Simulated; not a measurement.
`P[SeH]` + `CCC=O` → `C[Se]P` + `CC=O`  (formal exchange of groups at the Se–H bond)

Isolated molecules relaxed with PBE0-D4/def2-TZVP; ΔE leaves out vibrations. CCSD(T)/CBS adds triple-zeta CCSD(T) − MP2 to the extrapolated MP2 energy (def2 sets, frozen cores). This one scheme is used for every species. DFT in def2-TZVPP. For Se outer-core shells are correlated without core-valence functions, which leaves a few kJ/mol of doubt a bond. Scalar relativity is left out up to krypton. One conformer a species, not always the lowest.

```
 species  LDA (SPW92) energy (Eh)
`P[SeH]`              -2740.01333
 `CCC=O`               -191.56186
`C[Se]P`              -2778.96519
  `CC=O`               -152.60847
```

(1) Work out ΔE.

Largest T1 diagnostic among the species: 0.014.

Answers

(1) ΔE = (-2778.96519) + (-152.60847) − (-2740.01333) − (-191.56186) = 0.00153 Eh = +4.0 kJ/mol. CCSD(T)/CBS gives -1.1 kJ/mol.

At CCSD(T), def2-SVP lies +16.1 kJ/mol from the extrapolated value and def2-TZVPP +0.3 kJ/mol. In def2-TZVPP, CCSD(T) changes the Hartree–Fock value by −4.5 kJ/mol (the triples alone add −1.6 kJ/mol) and MP2 changes it by −8.1 kJ/mol.

Wall times of runs on species here (5 to 10 atoms): CCSD(T)/def2-SVP single point (4 runs), 0.55 to 3.7 s each; PBE0-D4/def2-TZVP vibrational analysis (4 runs), 21 s to 2.2 min each. They ran on 2 to 4 threads of various Arm Neoverse and Intel Xeon processors. The hosts were shared, and the program was a development build.
